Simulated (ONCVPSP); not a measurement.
## Md, ONCV: configuration errors across variants

* Element: mendelevium (Md)
* Generator: ONCVPSP 4.0.1
* Type: optimised norm-conserving Vanderbilt (ONCV)
* Functional: PBE
* Relativity: scalar-relativistic
* Frozen core: [Xe] 4f14 5d10
* Valence charge: 23
* Reference configuration: 5f13 6s2 6p6 7s1 7p1
* Partial waves: 6s+7s: rc 2.10 bohr, ncon 4, nbas 9, qcut 7.4 1/bohr, 3 projectors, debl 1.8 Ha; 6p+7p: rc 2.70 bohr, ncon 4, nbas 7, qcut 6.1 1/bohr, 2 projectors; d scattering state at 0.36 Ha: rc 1.50 bohr, ncon 4, nbas 7, qcut 7.2 1/bohr, local; 5f: rc 1.50 bohr, ncon 5, nbas 9, qcut 10.7 1/bohr, 2 projectors, debl 1.3 Ha
* Local potential: the d channel
* Core correction: Teter function, fcfact 5.75, rcfact 1.7

All-electron excitation energies from the reference (eV): (1) 5f13 6s2 6p6 7s2 7p0 -3.464; (2) 5f13 6s2 6p6 7s1 7p0 3.346; (3) 5f13 6s2 6p6 7s0 7p0 16.130; (4) 5f13 6s2 6p6 6d1 7s0 7p0 6.964.

2 further variants failed, have other tests or too few solved ones, and are left out.

Errors AE − PS in meV (a dash: test not solved or not reliable):

```tsv
change	(1)	(2)	(3)	(4)	bound ghosts	GHOST(+) flags above zero
base	+2.1	-2.3	-13	+0.7	none	s
s: qcut 6.1; p: qcut 5; d: qcut 5.9; f: qcut 8.8	+2.2	-2.3	-12	-1.0	none	s
s: qcut 7; p: qcut 5.8; d: qcut 6.8; f: qcut 10.2	+2.2	-2.4	-12	+0.2	none	s
s: qcut 8.3; p: qcut 6.8; d: qcut 8; f: qcut 11.9	+2.0	-2.3	-13	+2.2	none	s
```

(1) Give the same row for: s: qcut 10.5; p: qcut 8.7; d: qcut 10.2; f: qcut 15.2.

Answers

(1) +1.8, -2.4, -14, +5.6; bound ghosts: none; GHOST(+) flags above zero: p.

Timing: 5 timed runs behind this needed 6.2 to 7.1 s of wall time each (median 6.7 s), on one thread (processor not recorded).
